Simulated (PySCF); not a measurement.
Input for PySCF:
```python
from pyscf import gto, scf, dft

mol = gto.M(
    atom='''
I     0.000000    0.000000    0.000000
''',
    basis='sto-3g',
    charge=0,
    spin=1,
    verbose=4,
)

mf = dft.UKS(mol)
mf.xc = 'wb97x_v'
mf.kernel()
```

Question: What does this run give for the number of basis functions, dipole moment, HOMO energy, total energy, <S^2>?

Answer: 
The number of basis functions is 27. The dipole moment is 0.00 D and the HOMO energy is -7.45 eV. The total energy comes out as -6852.4996 Eh and the <S^2> comes out as 0.750.

These values belong to the state on which the SCF converged, which isn't shown to be the lowest.
